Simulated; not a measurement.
The structure below was handed to an optimiser as a first guess. Tetramethyldisiloxane, multiplicity 3.

```xyz
21

C      2.1528     1.4629     0.2223
Si     1.5832    -0.2939     0.7002
C      2.2325    -1.5545    -0.5241
O     -0.0167    -0.3199     0.7862
Si    -1.6261    -0.1236     0.5756
C     -1.9276     1.6931     0.0446
C     -2.3452    -1.2961    -0.6956
H      1.8177     1.6951    -0.8527
H      1.7062     2.2273     0.8462
H      3.2350     1.5913     0.2399
H      1.9761    -0.6072     2.0550
H      1.8206    -2.5872    -0.2879
H      3.3133    -1.6306    -0.4549
H      1.9476    -1.3474    -1.5558
H     -2.1869    -0.3500     1.9512
H     -1.5863     1.8519    -0.9871
H     -3.0488     1.8891    -0.0083
H     -1.4941     2.3860     0.7325
H     -2.1056    -2.3392    -0.4168
H     -2.0142    -1.1419    -1.6746
H     -3.4334    -1.2053    -0.6960
```
Charge 0, spin multiplicity 3.

Q: Where does a relaxation with PBE/def2-SVP, unrestricted take it?

A: After 36 energy evaluations the energy has fallen by 79.9 kcal/mol and it ends as a complex of C4H13OSi2 + H (closest contact H15···H21 3.3 Å), SMILES C[Si](C)O[SiH](C)C.[H]. Against the intended bonding: No longer counted as bonds: Si5–H15 (1.50 → 4.31 Å). The end point (C1): not converged to a minimum (a soft mode at 16i cm⁻¹ is left).

Final geometry:
```xyz
21

C      2.4461     1.4108     0.3363
Si     1.5446    -0.2093     0.6804
C      2.2610    -1.6143    -0.3532
O     -0.1006    -0.0373     0.3677
Si    -1.2607     0.2960    -0.8111
C     -2.2338     1.8288    -0.2653
C     -2.4092    -1.2057    -0.9525
H      2.3803     1.6818    -0.7379
H      2.0101     2.2419     0.9272
H      3.5206     1.3308     0.6029
H      1.6527    -0.5500     2.1439
H      1.7167    -2.5625    -0.1675
H      3.3304    -1.7820    -0.1075
H      2.1918    -1.3853    -1.4369
H     -1.7866    -1.3255     3.1459
H     -3.0406     2.0601    -0.9904
H     -2.6969     1.6492     0.7297
H     -1.5770     2.7176    -0.1832
H     -1.8557    -2.1105    -1.2741
H     -3.2170    -1.0145    -1.6881
H     -2.8762    -1.4201     0.0338
```

At this level the state lies 92.1 kcal/mol above the end found at multiplicity 1. At the end point <S²> = 2.00. Which piece holds the spin is not read from the run. Distances between the pieces and their soft modes are only loosely converged. Bonds are judged by distance (1.2 times the sum of covalent radii, 1.32 for bridging hydrogen, 1.5 where pieces are held stiffly; atoms across a flat four-ring of two O, N, S or halogen bridges, and doubly bridged s-block atoms, are not joined).
